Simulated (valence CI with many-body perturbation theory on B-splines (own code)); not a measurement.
Ra XVIII: key properties

Method: valence CI with perturbative core correlation (CI+MBPT): three valence electrons over a frozen Dirac-Fock core [Xe] 4f14, a basis of 9 s, 9 p, 10 d, 8 f, 5 g, 3 h, 1 i functions for each j, with the one-electron correlation potential Σ1, the two-electron term Σ2, the three-electron term Σ3, Breit, model QED; selected CI, second order for the rest (own B-spline code, finite nucleus).

No measured spectrum was set against this ion. As an estimate, terms of the open shell hold to 2 to 4 % of their energy, and close levels can change places. The list stops below the first excitations out of the core. Only levels of the ground parity were solved; by the run's estimate the other parity begins above the list, which can be wrong where configurations are misplaced.

Levels are named by their leading jj configuration (3d3/2^4 stands for four electrons in 3d with j = 3/2), which in mixed levels can hold well under half, so a name can repeat and another be missing.

Rates and lifetimes use the calculated energies. Strong lines usually hold to 10 to 20 %, long lifetimes can be off by a factor of two.

(1) What is the ground level?

(2) What is the ionisation energy?

(3) How well does LS coupling describe the low levels?

(4) Name the longest-lived excited levels whose lifetime is computed, and their main decay.

## Answers

(1) (5d3/2^3) J=3/2, composition 55 % 5d3 4F + 33 % 5d3 2D + 8 % 5d3 2P, g = 0.660.

(2) 383.07 eV; NIST lists 382 ± 3 eV (theoretical).

(3) Among the lowest 19 levels the leading LS term, summed over configurations, holds 59 % on average. For single configurations the figures are 59 % in LS and 93 % in jj coupling. Terms mix most in the J = 3/2 level at 6.931 eV, where the leading one holds 41 %.

(4) (5d3/2^2 5d5/2) J=9/2 at 7.775 eV lives 11.0 s, mostly by M1 to (5d3/2^2 5d5/2) J=7/2.

Cost: the calculation behind this took 92 s of wall time on one thread of Arm Neoverse V1. The host was shared with other jobs.
